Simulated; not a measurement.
## Worked example: CHBr2Cl + Sn(CH3)F → CHBrClF + Sn(CH3)Br

Gas-phase species: CHBr2Cl (chlorodibromomethane) `ClC(Br)Br`, singlet; Sn(CH3)F, singlet; CHBrClF (bromochlorofluoromethane) `FC(Cl)Br`, singlet; Sn(CH3)Br, singlet. The partners trade Br for F: C–Br and Sn–F bonds give way to C–F and Sn–Br.

Shapes, held fixed at every level: PBE0-D4/def2-TZVP. Programs: an electronic-structure code. The zero-point and thermal change to 298 K, harmonic and unscaled (PBE0-D4/def2-TZVP), is +3.6 kJ/mol.

At CCSD(T)/def2-TZVPP; 1 Eh = 2625.50 kJ/mol:

| species | energy (Eh) |
| --- | --- |
| CHBr2Cl | -5643.761197 |
| Sn(CH3)F | -353.267349 |
| CHBrClF | -3170.795606 |
| Sn(CH3)Br | -2826.250486 |

Q: Work out ΔH(298 K) of the reaction at this level.

A: 
1. Products less reactants: (-3170.795606) + (-2826.250486) − [(-5643.761197) + (-353.267349)] = -0.017546 Eh = -46.1 kJ/mol.
2. With the thermal change: -46.1 + (+3.6) = -42.5 kJ/mol.

Other levels give -67.1 (CCSD/def2-SVP) to -34.6 kJ/mol (MP2/def2-TZVPP). No measured value is set beside it here. For atoms past krypton def2 sets carry core potentials with scalar relativity. Relativity is left out for Br. Outer-core shells of Br, Sn are correlated, in sets that cover them unevenly.

Cost: 24 timed runs behind this (inputs of 5 to 6 atoms) took 0.75 to 66 s of wall time each (median 3.1 s), on 2 to 4 threads of Arm Neoverse V1 (where recorded). Some hosts were shared, and the program was a development build.
